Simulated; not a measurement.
One change: `O[SiH](F)[TeH]` becomes `O[SiH](F)[SiH2][SiH3]`.

PBE0-D4/def2-TZVP geometries, multiplicity 1. Each molecule was computed in one conformer, which needn't be the lowest.

Elements past krypton have def2 core potentials.

| property | `O[SiH](F)[TeH]` |
| --- | --- |
| HOMO–LUMO gap (PBE/def2-TZVPP) / eV | 4.13 |
| size of the dipole moment (B3LYP/def2-TZVPP) / D | 1.14 |
| size of the dipole moment (PBE/def2-TZVPP) / D | 1.10 |
| HOMO energy (PBE/def2-TZVPP) / eV | -5.78 |
| LUMO energy (PBE0/def2-TZVPP) / eV | -0.84 |
| size of the dipole moment (ωB97M-V/def2-TZVPP) / D | 1.08 |

(1) Give the same properties after the change, and the shifts. (An estimate is asked.)

## Answers

(1) The program gave:
| property | `O[SiH](F)[SiH2][SiH3]` | shift |
| --- | --- | --- |
| HOMO–LUMO gap (PBE/def2-TZVPP) / eV | 5.43 | 1.30 |
| size of the dipole moment (B3LYP/def2-TZVPP) / D | 1.60 | 0.46 |
| size of the dipole moment (PBE/def2-TZVPP) / D | 1.50 | 0.40 |
| HOMO energy (PBE/def2-TZVPP) / eV | -6.76 | -0.98 |
| LUMO energy (PBE0/def2-TZVPP) / eV | -0.52 | 0.32 |
| size of the dipole moment (ωB97M-V/def2-TZVPP) / D | 1.60 | 0.52 |

With PBE0 the HOMO falls by 1.10 eV and the LUMO rises by 0.32 eV, so the gap widens by about 1.42 eV. PBE moves the HOMO by -0.98 eV and ωB97M-V by -1.02 eV. The zero-point energy changes by 91.0 kJ/mol with +15 modes. Dipoles are sizes alone; their direction can turn.

B3LYP here is the variant with VWN-RPA as its local correlation; programs differ in this.

Spin–orbit coupling is left out; it splits and shifts lone-pair levels of the heavy atoms by tenths of an eV.

Wall-clock times of runs on species here (7 to 12 atoms): PBE0-D4/def2-TZVPP single point (2 runs), 3.1 to 3.2 s each; B97M-V/def2-TZVPP single point (2 runs), 8.5 to 10 s each; wB97M-V/def2-TZVPP single point (2 runs), 9.5 to 13 s each; PBE0-D4/def2-TZVP relaxation (2 runs), 43 to 57 s each; PBE0-D4/def2-TZVP vibrational analysis (2 runs), 1.7 to 2.5 min each. They ran on 2 to 4 threads of Arm Neoverse V2 or Intel Xeon Platinum 8375C. The hosts were shared, so the times are rough. The program was a development build.
